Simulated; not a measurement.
`[F][Sn]([Cl])([Cl])[Br]` + `FC(F)[SiH3]` → `[F][SnH]([Cl])[Br]` + `FC(F)([SiH3])Cl`  (redistribution)

Gas-phase electronic energies from the program, PBE0-D4/def2-TZVP geometries. CCSD(T)/CBS is the MP2 limit (def2-TZVPP, def2-QZVPP) plus CCSD(T) − MP2 in def2-TZVPP, frozen cores. DFT in def2-TZVPP. Elements past krypton have def2 core potentials. For Br, Sn outer-core shells are correlated without core-valence functions, which leaves a few kJ/mol of doubt a bond. Scalar relativity is left out up to krypton.

```csv
level,ΔE (kJ/mol)
ωB97X-V,117.7
PBE0,117.0
```

(1) What does CCSD(T)/CBS give? (Estimate.)

Largest T1 diagnostic among the species: 0.012.

Answers

(1) The calculation gave: +125.0 kJ/mol. The listed levels differ from it by -7.3, -8.0 kJ/mol.

In def2-TZVPP, CCSD(T) changes the Hartree–Fock value by −17.3 kJ/mol (the triples alone add −3.0 kJ/mol) and MP2 changes it by −13.6 kJ/mol. From PBE to PBE0 (25 % exact exchange), in def2-TZVPP and without D4, ΔE moves by +6.0 kJ/mol.

CCSD(T)/CBS has its own doubt, a few kJ/mol and more with outer-core shells, so smaller differences from it don't rank the levels.

Wall-clock times of runs on species here (5 to 8 atoms): PBE0-D4/def2-TZVPP single point (4 runs), 2.1 to 4.2 s each; PBE0-D4/def2-TZVP vibrational analysis (3 runs), 39 s to 2 min each. They ran on 2 to 4 threads of various AMD EPYC, Arm Neoverse and Intel Xeon processors. The hosts were shared, and the program was a development build.
